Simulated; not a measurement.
The numbers below are computed, except where a source is named.
Correlation energies from several functionals, in hartree. Species: Lu2+ [Xe] 4f14 6s1; Ne [Ne]; Ca2+ [Ar]; Fr4+ [Hg] 6p3; Eu2+ [Xe] 4f7. Code: a radial shooting solver on a logarithmic mesh with Libxc functionals. Model: non-relativistic Kohn-Sham, r2SCAN, spin-polarised, spherical densities, point nucleus; meta-GGA in the generalised Kohn-Sham scheme. Every spin shell is full or empty, so the densities are truly spherical. Functionals are evaluated on that one density, not self-consistently.

functional     Lu2+        Ne      Ca2+     Fr4+     Eu2+
PW92        -7.1398  -0.74144   -1.5131  -8.8834  -6.1125
VWN5        -7.1699  -0.74502   -1.5201  -8.9194  -6.1388
LYP         -3.7339  -0.38331  -0.78819  -4.5709  -3.2028
OP (B88)    -3.6535  -0.37835  -0.76832  -4.4843  -3.1278
TPSS        -4.1401  -0.35193  -0.74602  -5.2216  -3.4930
revTPSS     -4.1760  -0.36276  -0.76174  -5.2617  -3.5274
SCAN        -4.1998  -0.34440  -0.72370  -5.2486  -3.5173
B95         -5.1483  -0.38887  -0.87993  -6.5352  -4.3114
Tao-Mo      -4.0445  -0.31276  -0.68735  -5.1134  -3.3968

Timing: 5 timed runs behind this needed 0.11 to 0.31 s of wall time each (median 0.28 s), on one thread (processor not recorded).
